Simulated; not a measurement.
Nb, 41 electrons, occupied as [Kr] 4d4 5p1 (not the ground configuration).

Method: scalar-relativistic Kohn-Sham, Wu-Cohen GGA, spin-polarised, spherical densities, finite nucleus; open shells are filled with parallel spins first (spin-orbit coupling, left out, can overturn this in heavy ions); Fermi nuclear charge, rms radius 4.324 fm; computed with a radial shooting solver on a logarithmic mesh with Libxc functionals.

Energy parts (eV):
part                       energy
total                 -103918.973
kinetic                106993.950
electron-nucleus      -250355.106
Hartree                 42657.058
exchange-correlation    -3214.875

Orbitals (lengths in bohr, moments of r in powers of bohr; r(90%) holds 90 % of the orbital's charge):
orbital  occ.  eigenvalue (eV)     <r^2>  r(90%)   <1/r>
1s down     1        -18805.41  0.001758  0.0647   42.39
1s up       1        -18805.41  0.001758  0.0647   42.39
2s up       1        -2631.006   0.02946   0.244   9.523
2s down     1        -2630.687   0.02946   0.244   9.524
2p up       3        -2349.983   0.02319   0.224   9.272
2p down     3        -2349.742   0.02318   0.224   9.273
3s up       1        -439.3193    0.2254   0.656   3.251
3s down     1        -439.1235    0.2254   0.656   3.251
3p up       3        -347.4529    0.2317   0.675   3.090
3p down     3        -347.2376    0.2316   0.675   3.090
3d up       5        -197.0834    0.2264   0.695   2.854
3d down     5        -196.7699    0.2262   0.694   2.854
4s up       1         -59.9607     1.534    1.70   1.168
4s down     1         -58.0217     1.511    1.68   1.179
4p up       3         -36.2239     1.967    1.95   1.025
4p down     3         -33.9967     1.928    1.93   1.037
4d up       4          -4.8375     5.621    3.50  0.6426
5p up       1          -2.0155     27.68    7.45  0.2610

The highest occupied level is 5p up at -2.015 eV. The density falls to 0.001 e/bohr^3 at r = 4.92 bohr. Spin moment in Bohr magnetons: 5. The electron density at the nucleus is 8.4e+04 e/bohr^3 (large components only).

Cost: the run behind this took 0.15 s of wall time on one thread (processor not recorded).
